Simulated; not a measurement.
Question: Coulomb parameter of the 4f shell of the thulium ion Tm2+ in the model configuration [Xe] 4f12 6s1, as a second difference U = [E(n + 0.5) + E(n - 0.5) - 2 E(n)] / (0.5)^2 with all orbitals relaxed. "Bare": the charge of the atom changes with n. "Screened": the 6s shell takes up the change at fixed total charge, which measures U(4f,4f) + U(6s,6s) - 2 U(4f,6s). Calculated with a radial shooting solver on a logarithmic mesh with Libxc functionals: scalar-relativistic Kohn-Sham, PBEsol, spin-unpolarised, spherical densities, point nucleus. Estimate both.

Answer: U(bare) = 18.547 eV, U(screened by 6s) = 7.658 eV, against the Slater integral F0(4f,4f) = 33.881 eV with frozen orbitals.

Run times: 5 timed runs behind this took 0.12 to 0.13 s of wall time each (median 0.13 s), on one thread (processor not recorded).
